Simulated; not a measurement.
Question: The mean radii <r> (bohr) of the occupied orbitals of an atom or ion are listed with their occupations. All-electron calculation, Dirac Kohn-Sham, revPBE, spin-unpolarised, spherical densities, point nucleus. Program: a radial shooting solver on a logarithmic mesh with Libxc functionals.

| orbital | occ. | <r> |
|---|---|---|
| 1s1/2 | 2 | 0.01454 |
| 2s1/2 | 2 | 0.05963 |
| 2p1/2 | 2 | 0.04850 |
| 2p3/2 | 4 | 0.05784 |
| 3s1/2 | 2 | 0.1450 |

Name the element and its charge. Open shells, if any, fill j = l - 1/2 first.

Answer: Z = 88, radium, charge +76: Ra76+ in [Ne] 3s2. The 1s radius gives Z: for a bare nucleus <r> = (2 gamma + 1)/(2Z) with gamma = sqrt(1 - (Z/c)^2), 0.01439 bohr for Z = 88, and screening makes it slightly larger (0.01454 here). The occupations add up to 12, and the charge is Z minus that.

Cost: the run behind this needed 0.06 s of wall time on one thread (processor not recorded).
